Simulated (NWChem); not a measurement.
```csv
,SMILES,formula,geometry optimised at
A,C=NC,C2H5N,PBE0/def2-SVP
B,C[Si](Cl)(Cl)Cl,CH3Cl3Si,PBE0/def2-SVP
C,O=[Si]=O,SiO2,PBE0/def2-SVP
D,FC(Br)Br,CHBr2F,PBE0/def2-SVP
```

Question: Rank by dipole moment, lowest first, as NWChem gives it at r2SCAN/def2-TZVPD.

Answer: C (0.00 D), D (1.11 D), A (1.43 D), B (2.01 D)
